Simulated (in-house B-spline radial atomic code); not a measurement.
The outermost shell (largest non-relativistic mean radius) with and without relativity; Dirac values are averaged over j. Computed with an all-electron radial atomic-structure program (B-spline basis): non-relativistic Hartree-Fock and Dirac-Hartree-Fock, averages of the configuration (point nuclei without relativity, finite nuclei with it).

```
 ion           configuration  outermost shell  radius non-relativistic (bohr)  radius Dirac (bohr)  radius change (%)  level non-relativistic (eV)  level Dirac (eV)  spin-orbit splitting (eV)
Tl5+           [Xe] 4f14 5d8               5d                          1.2445               1.2556            0.89603                      -85.433            -83.51                     2.6625
Pb5+           [Xe] 4f14 5d9                ?                               ?                    ?                  ?                            ?                 ?                          ?
Bi5+          [Xe] 4f14 5d10                ?                               ?                    ?                  ?                            ?                 ?                          ?
Po5+      [Xe] 4f14 5d10 6s1               6s                          2.0656               1.8661            -9.6574                      -62.177           -69.417                          -
At5+      [Xe] 4f14 5d10 6s2               6s                          1.9962               1.8039             -9.633                      -64.751           -72.272                          -
Rn5+  [Xe] 4f14 5d10 6s2 6p1               6p                          2.1143               2.0372            -3.6499                      -58.874           -60.666                     5.6301
```

(1) Fill in the row of Pb5+.

(2) Fill in the row of Bi5+.

(3) Which member changes most?

## Answers

(1) outermost shell: 5d; radius non-relativistic (bohr): 1.2094; radius Dirac (bohr): 1.2197; radius change (%): 0.85753; level non-relativistic (eV): -88.409; level Dirac (eV): -86.417; spin-orbit splitting (eV): 2.9744.

(2) outermost shell: 5d; radius non-relativistic (bohr): 1.1768; radius Dirac (bohr): 1.1864; radius change (%): 0.82029; level non-relativistic (eV): -91.394; level Dirac (eV): -89.333; spin-orbit splitting (eV): 3.3084.

(3) Polonium (Po5+): its 6s shell contracts by 9.7 %.

Run times: 12 timed runs behind this needed 0.07 to 1.8 s of wall time each (median 0.84 s), on one thread (processor not recorded).
